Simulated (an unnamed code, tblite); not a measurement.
Cost and result up the ladder for In5As6H18⁺, a cluster cut from wurtzite InAs (hydrogen-capped) (29 atoms). Charge 1, multiplicity 1. Geometry: r2SCAN-D4/def2-SVP.

```xyz
29

As   -0.711    2.280   -1.803
In    1.822    1.862   -0.897
In   -0.711    2.400    2.778
As    1.480    1.283    1.634
As    2.072   -0.577   -2.079
In    2.639   -1.032    2.442
In   -2.845    0.773   -1.179
As   -2.556    0.772    1.459
As   -1.868   -1.636   -1.916
In    0.569   -2.730   -1.516
As    0.830   -2.702    1.125
H    -1.102    3.688   -1.423
H    -0.698    2.483   -3.300
H     2.923    2.998   -1.556
H    -1.024    3.869    1.942
H    -0.780    1.892    4.409
H     2.522    2.249    2.168
H     2.128   -0.421   -3.581
H     3.498   -1.033   -1.882
H     4.006   -1.292    1.434
H     2.295   -1.251    4.102
H    -4.325    1.170   -1.941
H    -3.966    0.995    1.956
H    -2.478   -0.694    1.820
H    -2.153   -1.770   -3.394
H    -2.874   -2.660   -1.447
H     0.846   -4.137   -2.451
H    -0.592   -2.622    1.634
H     1.051   -4.158    1.462
```

The unnamed code on 2 threads of AMD EPYC 7R13 on a shared host and a share (18 GiB) of an NVIDIA H100 80GB HBM3; xTB runs through tblite. Times are rough, summed over both states, and most runs start from the orbitals of an earlier one. PBE0-D4/def2-TZVP serves as the yardstick here, not as an exact answer. The other state is a triplet.

In the def2 sets In takes a core potential; there is no spin–orbit coupling. The xTB rows come from tblite. Single mean-field runs in def2-TZVP are fitted with def2-universal-jkfit. HOMO above LUMO, or a gap near zero within one spin, warns that the state may not be the lowest or that an electron is smeared out.

xTB has no spin-polarisation term.

```json
{"level": "GFN2-xTB", "functions": "117"}
{"level": "GFN1-xTB", "functions": "135"}
{"level": "PBE-D4/def2-TZVP", "functions": "646", "wall time": "27 s"}
{"level": "PBE0-D4/def2-TZVP (with forces)", "functions": "646", "wall time": "36 s"}
```

Task: Estimate what each level gives for the vertical triplet (eV).

Result: 
| level | vertical triplet (eV) | difference from PBE0-D4/def2-TZVP (eV) | remarks |
| --- | --- | --- | --- |
| GFN2-xTB | 3.23 | -1.18 | – |
| GFN1-xTB | 3.36 | -1.04 | – |
| PBE-D4/def2-TZVP | 3.97 | -0.44 | gap within one spin near zero (triplet) |
| PBE0-D4/def2-TZVP (with forces) | 4.41 | 0.00 | – |
